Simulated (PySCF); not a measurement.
## A computed series [M(H2O)7]3+

Computed with PySCF 2.14.0, BP86, def2-SVP on the ligands, density fitting, scalar-relativistic core potentials, no spin-orbit coupling, vacuum. Each member is relaxed from one template within its symmetry. Distances are means of the shortest metal–ligand contacts, charges and spins Mulliken's; removal energies are rigid, with the ligand's formal charge and no counterpoise, so too large; for an anion taken off a cation in vacuum most of it is the attraction of opposite charges, and multiply charged cations can part far more cheaply with an electron moved from ligand to metal. lcecp potentials hold a fixed number of 4f electrons in the core, out of states, spins and gaps.

```csv
metal,basis on the metal,point group,M–H2O (Å),charge on M (e),removal of one H2O (eV),unstable modes (below −25 cm⁻¹)
Ce,lcecp-1-SVP with ECP47,C2v,2.549,1.11,2.27,7
Yb,lcecp-1-SVP with ECP59,C2v,2.374,0.87,2.57,7
Ac,Stuttgart RSC 1997 with ECP60,C2v,2.643,1.05,2.16,7
```

Q: A further member has point group C2v, M–H2O (Å) 2.423, charge on M (e) 0.94, removal of one H2O (eV) 2.48. Which metal is it?

A: Dy, lcecp-1-SVP with ECP55. This is one of several that fit.

Members with unstable modes aren't minima as they stand: saddle points kept by symmetry or, where the modes are soft, flat surfaces and noise. One start shape was tried for each, so a minimum needn't be the lowest isomer.

Run times: 15 timed runs behind this (inputs of 22 atoms) took 7.3 s to 19 min of wall time each (median 59 s), on 4 threads of various Arm Neoverse and Intel Xeon processors. The hosts were shared with other jobs, which can slow a run.
